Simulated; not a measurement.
The numbers below are computed, except where a source is named.
Isoelectronic series with 1 electrons, each ion in its NIST ground configuration. Level of theory: scalar-relativistic Kohn-Sham, PBE, spin-polarised, spherical densities, finite nucleus; open shells are filled with parallel spins first (spin-orbit coupling, left out, can overturn this in heavy ions); Fermi nuclear charge, rms radius of each element as measured or else 0.836 A^(1/3) + 0.57 fm (a radial shooting solver on a logarithmic mesh with Libxc functionals). Total energies (hartree) and mean radii <r> (bohr):

| ion | configuration | E (hartree) | 1s up |
|---|---|---|---|
| H | 1s1 | -0.50000 | 1.542 |
| C5+ | 1s1 | -17.97634 | 0.2510 |
| S15+ | 1s1 | -128.34271 | 0.09349 |
| Sc20+ | 1s1 | -221.68238 | 0.07096 |
| Fe25+ | 1s1 | -340.93994 | 0.05706 |
| Ga30+ | 1s1 | -486.62194 | 0.04760 |
| Kr35+ | 1s1 | -659.36520 | 0.04073 |
| Nb40+ | 1s1 | -859.95108 | 0.03550 |
| Pd45+ | 1s1 | -1089.32249 | 0.03137 |
| Sb50+ | 1s1 | -1348.61191 | 0.02802 |
| Ba55+ | 1s1 | -1639.1666 | 0.02524 |
| Pm60+ | 1s1 | -1962.5938 | 0.02289 |
| Dy65+ | 1s1 | -2320.7834 | 0.02087 |
| Lu70+ | 1s1 | -2716.0413 | 0.01910 |
| Os75+ | 1s1 | -3151.1329 | 0.01754 |
| Tl80+ | 1s1 | -3629.3479 | 0.01615 |
| Rn85+ | 1s1 | -4154.5704 | 0.01489 |
| Pa90+ | 1s1 | -4732.0793 | 0.01374 |
| Cm95+ | 1s1 | -5367.6520 | 0.01268 |
| Md100+ | 1s1 | -6069.2106 | 0.01169 |
| Sg105+ | 1s1 | -6846.4780 | 0.01076 |

Run times: 21 timed runs behind this took 0.04 to 0.08 s of wall time each (median 0.05 s), on one thread (processor not recorded).
